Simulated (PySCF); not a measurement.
Species: C6H4F3S (charge -1).
Numbering: `[F:1][C:2]([F:3])([F:4])[S:5][c:6]1[cH:7][cH:8][cH-:9][cH:10]1` (hydrogens: H11 on C7; H12 on C8; H13 on C9; H14 on C10)

Torsions of this conformer, `[F:1][C:2]([F:3])([F:4])[S:5][c:6]1[cH:7][cH:8][cH-:9][cH:10]1`: F1–C2–S5–C6 62°, C2–S5–C6–C7 92°.

The closed-shell ground state was solved at several levels (PySCF, density fitting, gas phase, non-relativistic). The structure is a single GFN2-xTB conformer in the gas phase; no vibrational or solvent corrections. No diffuse functions stand in pcSseg-1, which bears on an anion's orbital energies.

```tsv
level	basis functions	total energy (Eh)	HOMO (eV)	LUMO (eV)	gap (eV)
PBE0/def2-SVPD	248	-927.6140	-1.15	3.99	5.14
PBE0/pcSseg-1	197	-928.0272	-0.97	4.85	5.82
```

What might B3LYP/def2-SVPD (248 basis functions) give for the same quantities?

Total energy -928.3157 Eh, HOMO -0.95 eV, LUMO 3.74 eV, gap 4.69 eV.

Over all these levels, which gives the widest orbital gap and which the narrowest?

PBE0/pcSseg-1 (global hybrid, 25 % exact exchange) has the widest, 5.82 eV, and B3LYP/def2-SVPD (global hybrid, 20 % exact exchange) the narrowest, 4.69 eV. Functional and basis both differ between the two, so the spread mixes both effects.

Wall times with 14 atoms in the input: PBE0/pcSseg-1 NMR shielding, 52 s on one thread of Intel Xeon Platinum 8488C; TDDFT B3LYP/def2-SVPD, 53 s on one thread (processor not recorded); TDDFT PBE0/def2-SVPD, 75 s on one thread of Intel Xeon Platinum 8488C. This isn't a like-for-like benchmark. Some hosts were shared with other jobs.
